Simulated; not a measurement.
CH6BrNOSi can be A, `NC[SiH](O)Br`, or B, `OCN[SiH2]Br`.

Computed with an electronic-structure code on PBE0-D4/def2-TZVP structures; ΔE is electronic, products minus reactants. CCSD(T)/CBS adds triple-zeta CCSD(T) − MP2 to the extrapolated MP2 energy (def2 sets, frozen cores). DFT in def2-TZVPP. B3LYP here is the variant with VWN-RPA as its local correlation; programs differ in this. For Br outer-core shells are correlated without core-valence functions, which leaves a few kJ/mol of doubt a bond. Scalar relativity is left out up to krypton. Each species was taken in one conformer, which may not be the lowest.

**Question.** Which is lower in electronic energy at CCSD(T)/CBS, and by how much? (Best estimate.)

**Answer.** The calculation gave: A, by 100.0 kJ/mol.

**Question.** Give E(B) − E(A) in kJ/mol with PBE0-D4, B3LYP-D4, HF/def2-TZVPP, r2SCAN-D4, B2PLYP, ωB97M-V, CCSD(T)/def2-TZVPP. (Estimate.)

**Answer.** The calculation gave: PBE0-D4 96.6, B3LYP-D4 95.5, HF/def2-TZVPP 86.3, r2SCAN-D4 100.6, B2PLYP 95.8, ωB97M-V 98.8, CCSD(T)/def2-TZVPP 96.4. None reverses the order clearly.

Largest T1 diagnostic: 0.009.

In def2-TZVPP, CCSD(T) changes the Hartree–Fock value by +10.1 kJ/mol (the triples alone add +0.7 kJ/mol) and MP2 changes it by +15.3 kJ/mol. The D4 term adds +3.2 kJ/mol with B3LYP and +1.6 kJ/mol with PBE0; it sums over pairs of atoms, weighted by their polarisabilities, and B3LYP, whose exchange is more repulsive, gets the larger term.

Wall times of runs on species here (11 atoms): CCSD(T)/def2-TZVPP single point (2 runs), 3.6 to 6.5 s each; PBE0-D4/def2-TZVP relaxation (2 runs), 15 to 27 s each. They ran on one NVIDIA H100 GPU, with 2 threads of AMD EPYC 7R13. The hosts and some GPUs were shared, so the times are rough. The program was a development build.
